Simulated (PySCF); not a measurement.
**NMR parameters of (H2In-mu-SeMe)2**

(H2In-mu-SeMe)2, C2H10In2Se2, point group C1.

Geometry:
```tsv
atom	x (Å)	y (Å)	z (Å)
In1	-0.570	1.047	1.863
H2	0.559	-0.059	2.562
H3	-1.578	2.278	2.514
Se4	-2.137	-0.537	0.318
C5	-1.009	-2.144	0.246
In6	-1.034	0.820	-1.755
H7	-2.184	1.978	-2.292
H8	-0.109	-0.390	-2.577
Se9	0.809	2.106	-0.225
C10	2.215	0.734	-0.309
H11	-0.165	-2.048	0.941
H12	-1.633	-2.999	0.536
H13	-0.636	-2.289	-0.776
H14	3.140	1.224	-0.636
H15	2.361	0.294	0.685
H16	1.940	-0.049	-1.028
```

GIAO calculations in PySCF on the PBE0-D3(BJ)/def2-SVP structure: isolated species, scalar relativity only through the core potential, equivalent atoms averaged; basis pcSseg-1 (def2-TZVP on In).

**Question.** Give the isotropic shieldings (ppm) with PBE0, wB97X-D.

**Answer.** 
| atoms | environment | PBE0 | wB97X-D |
| --- | --- | --- | --- |
| Se4/Se9 | selenium bonded to C, 2 In | 2041 | 2054 |
| C5/C10 | carbon bonded to Se, 3 H | 166.0 | 167.8 |
| H2/H3/H7/H8 | hydrogen on a In bonded to 2 Se | 25.66 | 25.91 |
| H11/H12/H13/H14/H15/H16 | hydrogen on a carbon bonded to Se | 28.91 | 29.12 |
| HOMO–LUMO gap (eV) | – | 6.27 | 9.50 |

**Question.** And the chemical shifts, against references computed in the same way?

**Answer.** 
```
                  atoms  nucleus, reference  PBE0  wB97X-D
                Se4/Se9         ⁷⁷Se, Me2Se  -271     -291
                 C5/C10            ¹³C, TMS  18.4     16.7
            H2/H3/H7/H8             ¹H, TMS  5.60     5.47
H11/H12/H13/H14/H15/H16             ¹H, TMS  2.35     2.26
```

**Question.** Which part of the shielding of Se4/Se9 depends on the functional?

**Answer.** Diamagnetic: PBE0 3001, wB97X-D 3002 ppm; paramagnetic: PBE0 -960, wB97X-D -948 ppm. The diamagnetic part, set mainly by inner electrons, hardly moves; the paramagnetic part goes with low-lying magnetically allowed excitations and carries the spread.

In is described by an effective core potential, so it has no shielding of its own here; spin–orbit effects on the atoms bonded to it, which can be large, are absent, and the values of these neighbours are rough. Relativistic effects, spin–orbit coupling among them, are left out; they matter for Se and for the light atoms bonded to it.

Wall times with 16 atoms in the input: PBE0/pcSseg-1 In:def2-TZVP NMR shielding, 91 s; wB97X-D/pcSseg-1 In:def2-TZVP NMR shielding, 1.8 min. They ran on one thread of Intel Xeon Platinum 8375C. Each time covers all that its run computed. The hosts were shared with other jobs.
